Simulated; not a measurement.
Computed with an electronic-structure code on PBE0-D4/def2-TZVP structures; ΔE is electronic, products minus reactants. CBS: MP2 limit from def2 TZ/QZ plus the TZ coupled-cluster correction, frozen cores. This one scheme is used for every species. DFT in def2-TZVPP. B3LYP here is the variant with VWN-RPA as its local correlation; programs differ in this. Each species was taken in one conformer, which may not be the lowest.

Consider the substitution at a C–N bond: `NCBO` + H–F → `OBCF` + NH₃.

```
             level  ΔE (kJ/mol)  difference from CCSD(T)/CBS
            PBE-D4         28.4                         -4.1
           PBE0-D4         29.7                         -2.8
           ωB97X-V         21.9                        -10.6
           ωB97M-V         24.2                         -8.3
               PBE         24.6                         -7.9
             B3LYP         14.1                        -18.4
     HF/def2-TZVPP          2.9                        -29.6
    MP2/def2-TZVPP         38.2                          5.7
     HF/def2-QZVPP          2.6                        -29.9
SCS-MP2/def2-QZVPP         30.2                         -2.3
       CCSD(T)/CBS         32.5                            0
```

Largest T1 diagnostic among the species: 0.012.

The D4 term adds +6.1 kJ/mol with B3LYP and +3.1 kJ/mol with PBE0; it sums over pairs of atoms, weighted by their polarisabilities, and B3LYP, whose exchange is more repulsive, gets the larger term. In def2-TZVPP, CCSD(T) changes the Hartree–Fock value by +27.8 kJ/mol (the triples alone add +3.5 kJ/mol) and MP2 changes it by +35.4 kJ/mol.

CCSD(T)/CBS has its own doubt, a few kJ/mol and more with outer-core shells, so smaller differences from it don't rank the levels.

Wall times of runs on species here (2 to 10 atoms): B97M-V/def2-TZVPP single point (3 runs), 0.45 to 8.5 s each on 2 threads; CCSD(T)/def2-TZVPP single point (4 runs), 0.25 to 57 s each on 2 threads, plus one NVIDIA H100 GPU for one of the runs; PBE0-D4/def2-TZVP vibrational analysis (3 runs), 1.2 to 84 s each on 2 threads; MP2/def2-QZVPP single point, 16 s on 2 threads. They ran on AMD EPYC 7R13 or Arm Neoverse V1 (where recorded). Some hosts and some GPUs were shared, and the program was a development build.
